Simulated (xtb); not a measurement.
xtb input (GFN2-xTB):

```bash
xtb mol.xyz --gfn 2 --sp --chrg 1 --uhf 0
```
mol.xyz:
```
5

Be    -0.90991514    -0.52635867    -0.69382244
C      0.30786388     0.17809004     0.23475032
H      0.86726306    -0.57499595     0.80022571
H     -0.10131557     0.89286335     0.95689965
H      1.02652982     0.71902706    -0.39033749
```

End of the output:

```
         :::::::::::::::::::::::::::::::::::::::::::::::::::::
         ::                     SUMMARY                     ::
         :::::::::::::::::::::::::::::::::::::::::::::::::::::
         :: total energy              -3.809918245247 Eh    ::
         :: gradient norm              0.030795227422 Eh/a0 ::
         :: HOMO-LUMO gap              3.068429748430 eV    ::
         ::.................................................::
         :: SCC energy                -3.870542233088 Eh    ::
         :: -> isotropic ES            0.081433811643 Eh    ::
         :: -> anisotropic ES         -0.015843541259 Eh    ::
         :: -> anisotropic XC         -0.016259778014 Eh    ::
         :: -> dispersion             -0.000726648176 Eh    ::
         :: repulsion energy           0.060623987841 Eh    ::
         :: add. restraining           0.000000000000 Eh    ::
         :: total charge               1.000000000000 e     ::
         :::::::::::::::::::::::::::::::::::::::::::::::::::::

           -------------------------------------------------
          |                Property Printout                |
           -------------------------------------------------

    * Orbital Energies and Occupations

         #    Occupation            Energy/Eh            Energy/eV
      -------------------------------------------------------------
         1        2.0000           -0.8284528             -22.5433
         2        2.0000           -0.7113915             -19.3579
         3        2.0000           -0.7113915             -19.3579
         4        2.0000           -0.6771416             -18.4260 (HOMO)
         5                         -0.5643789             -15.3575 (LUMO)
         6                         -0.5212198             -14.1831
         7                         -0.5212198             -14.1831
         8                         -0.1421819              -3.8690
         9                         -0.0225934              -0.6148
        10                         -0.0225934              -0.6148
        11                          0.0615533               1.6749
      -------------------------------------------------------------
                  HL-Gap            0.1127627 Eh            3.0684 eV
             Fermi-level           -0.6207603 Eh          -16.8917 eV

     #   Z          covCN         q      C6AA      α(0)
     1   4 Be       0.840     0.606    58.068    22.838
     2   6 C        3.612    -0.277    26.808     7.475
     3   1 H        0.924     0.224     0.987     1.553
     4   1 H        0.924     0.224     0.987     1.553
     5   1 H        0.924     0.224     0.987     1.553

 Mol. C6AA /au·bohr⁶  :        220.850138
 Mol. C8AA /au·bohr⁸  :       7039.873604
 Mol. α(0) /au        :         34.972291

Wiberg/Mayer (AO) data.
largest (>0.10) Wiberg bond orders for each atom

 ---------------------------------------------------------------------------
     #   Z sym  total        # sym  WBO       # sym  WBO       # sym  WBO
 ---------------------------------------------------------------------------
     1   4 Be   1.849 --     2 C    1.481     3 H    0.123     5 H    0.123
                             4 H    0.123
     2   6 C    3.958 --     1 Be   1.481     4 H    0.826     5 H    0.826
                             3 H    0.826
     3   1 H    0.950 --     2 C    0.826     1 Be   0.123
     4   1 H    0.950 --     2 C    0.826     1 Be   0.123
     5   1 H    0.950 --     2 C    0.826     1 Be   0.123
 ---------------------------------------------------------------------------

Topologies differ in total number of bonds
Writing topology from bond orders to xtbtopo.mol

molecular dipole:
                 x           y           z       tot (Debye)
 q only:       -0.446      -0.258      -0.340
   full:       -1.526      -0.883      -1.163       5.368
molecular quadrupole (traceless):
                xx          xy          yy          xz          yz          zz
 q only:        1.032       1.653      -0.869       2.178       1.260      -0.164
  q+dip:        3.250       5.204      -2.735       6.859       3.968      -0.515
   full:        2.759       4.416      -2.321       5.822       3.368      -0.437

           -------------------------------------------------
          | TOTAL ENERGY               -3.809918245247 Eh   |
          | GRADIENT NORM               0.030795227422 Eh/α |
          | HOMO-LUMO GAP               3.068429748430 eV   |
           -------------------------------------------------

------------------------------------------------------------------------
------------------------------------------------------------------------
 total:
Note: The following floating-point exceptions are signalling: IEEE_DENORMAL
normal termination of xtb
 SCF:
```
